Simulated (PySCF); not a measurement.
Compound: C₆H₄ClF.
Bonds: F1–C2, C2–C3 (aromatic), C3–C4 (aromatic), C4–C5 (aromatic), C5–C6 (aromatic), C6–C7 (aromatic), C7–Cl8, C2–C7 (aromatic). Hydrogens: H9 on C3; H10 on C4; H11 on C5; H12 on C6.

The same species was optimised twice, with GFN2-xTB and with PBE0-D3(BJ)/def2-SVP (PySCF), and the same property calculations (PySCF, gas phase) were run on both structures.

```csv
coordinate,GFN2-xTB,PBE0-D3(BJ)/def2-SVP,change
F1–C2 (Å),1.344,1.325,-0.019
C3–C4 (Å),1.384,1.393,+0.009
C4–C5 (Å),1.385,1.394,+0.009
C5–C6 (Å),1.384,1.393,+0.009
C6–C7 (Å),1.387,1.394,+0.007
C2–C7 (Å),1.390,1.397,+0.007
C2–C3 (Å),1.383,1.389,+0.006
C7–Cl8 (Å),1.726,1.724,-0.002
C2–C7–Cl8 (°),120.3,119.4,-0.9
F1–C2–C3 (°),119.0,119.7,+0.7
C3–C2–C7 (°),121.1,120.6,-0.5
C6–C7–Cl8 (°),120.6,121.1,+0.5
C2–C7–C6 (°),119.0,119.5,+0.5
C4–C5–C6 (°),120.4,120.1,-0.3
C2–C3–C4 (°),119.3,119.6,+0.3
F1–C2–C7 (°),119.9,119.6,-0.3
```

Rotational constants: A = 2920, B = 1558, C = 1016 MHz (GFN2-xTB) against A = 2929, B = 1552, C = 1015 MHz (PBE0-D3(BJ)/def2-SVP). Point groups within 0.08 Å: Cs and Cs.

On the GFN2-xTB structure: HOMO (eV) -7.36 [PBE0/pcSseg-1]; LUMO (eV) -0.83 [PBE0/pcSseg-1]; dipole (D) 2.62 [PBE0/pcSseg-1]; GIAO shielding of F1 (ppm) 287.3 [PBE0/pcSseg-1]; GIAO shielding of C2 (ppm) 18.2 [PBE0/pcSseg-1]; GIAO shielding of C3 (ppm) 64.1 [PBE0/pcSseg-1]; GIAO shielding of C4 (ppm) 53.5 [PBE0/pcSseg-1]; GIAO shielding of C5 (ppm) 57.3 [PBE0/pcSseg-1]; GIAO shielding of C6 (ppm) 49.5 [PBE0/pcSseg-1]; GIAO shielding of C7 (ppm) 53.7 [PBE0/pcSseg-1]; GIAO shielding of Cl8 (ppm) 757.5 [PBE0/pcSseg-1].

Question: What do these properties become on the PBE0-D3(BJ)/def2-SVP structure?

Answer: 
| property | level | on GFN2-xTB | on PBE0-D3(BJ)/def2-SVP | change |
| --- | --- | --- | --- | --- |
| HOMO (eV) | PBE0/pcSseg-1 | -7.36 | -7.30 | +0.06 |
| LUMO (eV) | PBE0/pcSseg-1 | -0.83 | -0.85 | -0.02 |
| dipole (D) | PBE0/pcSseg-1 | 2.62 | 2.50 | -0.12 |
| energy, GFN2-xTB geometry as zero (kcal/mol) | PBE0/pcSseg-1 | 0.0 | -0.1 | -0.1 |
| GIAO shielding of F1 (ppm) | PBE0/pcSseg-1 | 287.3 | 289.6 | +2.3 |
| GIAO shielding of C2 (ppm) | PBE0/pcSseg-1 | 18.2 | 18.3 | +0.1 |
| GIAO shielding of C3 (ppm) | PBE0/pcSseg-1 | 64.1 | 62.8 | -1.3 |
| GIAO shielding of C4 (ppm) | PBE0/pcSseg-1 | 53.5 | 51.4 | -2.1 |
| GIAO shielding of C5 (ppm) | PBE0/pcSseg-1 | 57.3 | 55.4 | -1.9 |
| GIAO shielding of C6 (ppm) | PBE0/pcSseg-1 | 49.5 | 47.6 | -1.9 |
| GIAO shielding of C7 (ppm) | PBE0/pcSseg-1 | 53.7 | 52.4 | -1.3 |
| GIAO shielding of Cl8 (ppm) | PBE0/pcSseg-1 | 757.5 | 760.2 | +2.7 |

The heavy atoms differ by 0.012 Å rms after alignment. Among bonds between heavy atoms F1–C2 changes most (-0.019 Å). Changes are differences of the printed values. Neither structure is proved a minimum here.

Wall time of the runs with 12 atoms in the input: PBE0/pcSseg-1 NMR shielding (2 runs), 15 to 21 s each; PBE0-D3(BJ)/def2-SVP geometry optimisation, 40 s. They ran on one thread (processor not recorded). Each time covers all that its run computed.
